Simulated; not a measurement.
Values are calculated unless marked as measured or tabulated.
All-electron atom: Ta in [Xe] 4f14 5d2.5 6s2 7s0.5 (fractional occupations, a model configuration). Level of theory: scalar-relativistic Kohn-Sham, PBEsol, spin-unpolarised, spherical densities, point nucleus (a radial shooting solver on a logarithmic mesh with Libxc functionals).

Unscreened Slater integrals over Kohn-Sham orbitals (cm^-1). Empty in this configuration: 6p.

\begin{tabular}{lr}
integral & value \\ \hline
F0(7s,7s) & 19449 \\
F0(7s,5d) & 24987 \\
G2(7s,5d) & 865.96 \\
F0(7s,6s) & 24482 \\
G0(7s,6s) & 799.07 \\
F0(7s,4f) & 25641 \\
G3(7s,4f) & 155.62 \\
F0(7s,6p) & 23800 \\
G1(7s,6p) & 2990.5 \\
F0(5d,5d) & 94423 \\
F2(5d,5d) & 47174 \\
F4(5d,5d) & 30499 \\
F0(5d,6s) & 72512 \\
G2(5d,6s) & 22597 \\
F0(5d,4f) & 125290 \\
F2(5d,4f) & 26715 \\
F4(5d,4f) & 12314 \\
G1(5d,4f) & 10790 \\
G3(5d,4f) & 9002.1 \\
G5(5d,4f) & 6914.2 \\
F0(5d,6p) & 55411 \\
F2(5d,6p) & 18608 \\
G1(5d,6p) & 12002 \\
G3(5d,6p) & 8623.0 \\
F0(6s,6s) & 63236 \\
F0(6s,4f) & 83062 \\
G3(6s,4f) & 2424.3 \\
F0(6s,6p) & 51433 \\
G1(6s,6p) & 29623 \\
F0(4f,4f) & 318390 \\
F2(4f,4f) & 152290 \\
F4(4f,4f) & 95743 \\
F6(4f,4f) & 68938 \\
F0(4f,6p) & 60150 \\
F2(4f,6p) & 5190.0 \\
G2(4f,6p) & 1263.4 \\
G4(4f,6p) & 1134.5 \\
F0(6p,6p) & 44740 \\
F2(6p,6p) & 23523 \\
\end{tabular}

Derived for the open shells (J is the average intra-shell exchange parameter used in DFT+U). 5d: Racah B = F2/49 - 5 F4/441 = 616.9 cm^-1, C = 35 F4/441 = 2421 cm^-1, C/B = 3.92, F4/F2 = 0.647, J = (F2 + F4)/14 = 5548 cm^-1.

The run behind this took 0.21 s (wall time) on one thread of Arm Neoverse V2. The host was shared, so the time is rough.
